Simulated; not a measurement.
Reactions of `CC1=CC(C(F)(F)F)=[O+][Ti-]([F])([Cl])([Cl])[O]1`.

Isolated molecules relaxed with PBE0-D4/def2-TZVP; ΔE leaves out vibrations. CCSD(T)/CBS adds triple-zeta CCSD(T) − MP2 to the extrapolated MP2 energy (def2 sets, frozen cores). This one scheme is used for every species. DFT in def2-TZVPP. def2 core potentials past Kr. For Sn, Ti outer-core shells are correlated without core-valence functions, which leaves a few kJ/mol of doubt a bond. Scalar relativity is left out up to krypton. Each species was taken in one conformer, which may not be the lowest.

```json
{"reaction": "`CC1=CC(C(F)(F)F)=[O+][Ti-]([F])([Cl])([Cl])[O]1` + HCl → `CC1=CC(C(F)(F)F)=[O+][Ti-]([Cl])([Cl])([Cl])[O]1` + H–F", "CCSD(T)/CBS(def2) (kJ/mol)": "?"}
{"reaction": "`CC1=CC(C(F)(F)F)=[O+][Ti-]([F])([Cl])([Cl])[O]1` + H₂O → `CC1=CC(C(F)(F)F)=[O+][Ti-]([OH])([Cl])([Cl])[O]1` + H–F", "CCSD(T)/CBS(def2) (kJ/mol)": "30"}
{"reaction": "`CC1=CC(C(F)(F)F)=[O+][Ti-]([F])([Cl])([Cl])[O]1` + H–F → `CC1=CC(C(F)(F)F)=[O+][Ti-]([F])([F])([Cl])[O]1` + HCl", "CCSD(T)/CBS(def2) (kJ/mol)": "-23"}
{"reaction": "`CC1=CC(C(F)(F)F)=[O+][Ti-]([F])([Cl])([Cl])[O]1` + H₂O → `CC1=CC(C(F)(F)F)=[O+][Ti-]([OH])([F])([Cl])[O]1` + HCl", "CCSD(T)/CBS(def2) (kJ/mol)": "13"}
{"reaction": "`CC1=CC(C(F)(F)F)=[O+][Ti-]([F])([Cl])([Cl])[O]1` + `[OH][SnH2][Cl]` → `CC1=CC(C(F)(F)F)=[O+][Ti-]([Cl])([Cl])([Cl])[O]1` + `[OH][SnH2][F]`", "CCSD(T)/CBS(def2) (kJ/mol)": "45"}
{"reaction": "`CC1=CC(C(F)(F)F)=[O+][Ti-]([F])([Cl])([Cl])[O]1` + `[OH][Ti]([OH])([OH])[F]` → `CC1=CC(C(F)(F)F)=[O+][Ti-]([OH])([OH])([F])[O]1` + `[OH][Ti]([F])([Cl])[Cl]`", "CCSD(T)/CBS(def2) (kJ/mol)": "-16"}
{"reaction": "`CC1=CC(C(F)(F)F)=[O+][Ti-]([F])([Cl])([Cl])[O]1` + `[OH][Ti]([OH])([Cl])[Cl]` → `CC1=CC(C(F)(F)F)=[O+][Ti-]([OH])([Cl])([Cl])[O]1` + `[OH][Ti]([F])([Cl])[Cl]`", "CCSD(T)/CBS(def2) (kJ/mol)": "?"}
```

Task: Fill in the missing values. (Best estimate.)

Result: the program gave: `CC1=CC(C(F)(F)F)=[O+][Ti-]([F])([Cl])([Cl])[O]1` + HCl → `CC1=CC(C(F)(F)F)=[O+][Ti-]([Cl])([Cl])([Cl])[O]1` + H–F: +9.7 kJ/mol; `CC1=CC(C(F)(F)F)=[O+][Ti-]([F])([Cl])([Cl])[O]1` + `[OH][Ti]([OH])([Cl])[Cl]` → `CC1=CC(C(F)(F)F)=[O+][Ti-]([OH])([Cl])([Cl])[O]1` + `[OH][Ti]([F])([Cl])[Cl]`: -3.0 kJ/mol.

Largest T1 diagnostic: 0.024, for `[OH][Ti]([OH])([Cl])[Cl]`.

Wall-clock times of runs on species here (2 to 20 atoms): PBE0-D4/def2-TZVPP single point (14 runs), 0.15 to 7 s each on 2 to 11 threads, plus one NVIDIA H100 GPU for 6 of the runs; PBE0-D4/def2-TZVP relaxation (14 runs), 0.65 to 51 s each on 2 to 11 threads, plus one NVIDIA H100 GPU for 6 of the runs; PBE0-D4/def2-TZVP vibrational analysis (8 runs), 0.8 s to 2.2 min each on 2 to 4 threads; CCSD(T)/def2-TZVPP single point (14 runs), 0.25 s to 4.7 min each on 2 to 11 threads, plus one NVIDIA H100 GPU for 7 of the runs. They ran on various AMD EPYC, Arm Neoverse and Intel Xeon processors (where recorded). Some hosts and some GPUs were shared with other jobs. The program was a development build.
